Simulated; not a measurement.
Values are calculated unless marked as measured or tabulated.
Pu+, 93 electrons, occupied as [Rn] 5f6 7s1 (the NIST ground configuration).

Code: a radial shooting solver on a logarithmic mesh with Libxc functionals. Model: Dirac Kohn-Sham, PBE, spin-unpolarised, spherical densities, finite nucleus; open shells fill j = l - 1/2 first; Fermi nuclear charge, rms radius 5.8948 fm.

Energy parts (eV):
part                       energy
total                  -807349.57
kinetic                 998814.54
electron-nucleus      -2092571.32
Hartree                 299959.47
exchange-correlation    -13552.26

Orbitals (lengths in bohr, moments of r in powers of bohr):
orbital  occ.  eigenvalue (eV)   <1/r>      <r^2>      <r>       <r^4>
1s1/2       2        -121874.2   127.3  0.0002466  0.01323   1.750e-07
2s1/2       2        -22952.93   32.34   0.003618  0.05470  0.00002348
2p1/2       2        -22176.24   32.34   0.002477  0.04413  0.00001330
2p3/2       4        -17915.41   23.36   0.003639  0.05463  0.00002605
3s1/2       2        -5836.887   11.75    0.02341   0.1425   0.0008337
3p1/2       2        -5477.159   11.66    0.02096   0.1336   0.0007027
3p3/2       4        -4489.910   9.287    0.02705   0.1525    0.001146
3d3/2       4        -3914.435   9.191    0.02024   0.1313   0.0007212
3d5/2       6        -3716.473   8.722    0.02186   0.1369   0.0008286
4s1/2       2        -1508.304   5.039     0.1081   0.3092     0.01673
4p1/2       2        -1343.899   4.932     0.1074   0.3070     0.01691
4p3/2       4        -1083.729   4.116     0.1344   0.3440     0.02630
4d3/2       4        -820.5589   3.938     0.1330   0.3398     0.02725
4d5/2       6        -773.0166   3.774     0.1415   0.3508     0.03075
4f5/2       6        -426.8011   3.515     0.1335   0.3379     0.03159
4f7/2       8        -414.1813   3.453     0.1376   0.3433     0.03349
5s1/2       2        -340.3731   2.250     0.4587   0.6405      0.2948
5p1/2       2        -275.3186   2.139     0.4957   0.6643      0.3505
5p3/2       4        -212.2323   1.834     0.6212   0.7439      0.5515
5d3/2       4        -116.5678   1.611     0.7807   0.8289      0.9221
5d5/2       6        -107.1967   1.548     0.8350   0.8571       1.057
5f5/2       6          -8.2119  0.9758      2.508    1.403       16.30
5f7/2       0          -7.2088  0.9415      2.765    1.464       20.85
6s1/2       2         -54.5079  0.9376      2.266    1.424       7.419
6p1/2       2         -35.8350  0.8262      2.871    1.597       12.37
6p3/2       4         -26.0331  0.6950      3.877    1.853       22.90
7s1/2       1          -8.8817  0.3307      16.11    3.790       386.2

The highest occupied level is 5f5/2 at -8.212 eV. For comparison, the ionisation energy in NIST's Atomic Spectra Database is 11.5 eV (semi-empirical). In exact Kohn-Sham theory the highest level is minus the ionisation energy, but local and semilocal functionals leave it too shallow, through self-interaction and a potential that decays too fast; potentials with the right tail come closer. Summed over all electrons, <r^2> = 74.15 bohr^2, which gives a Langevin (diamagnetic) susceptibility term of -58.7 x 10^-6 cm^3/mol.

Beside tabulated values, note that spin-unpolarised runs miss the spin-polarisation part of the exchange energy of open shells.

The run behind this took 0.18 s of wall time on one thread (processor not recorded).
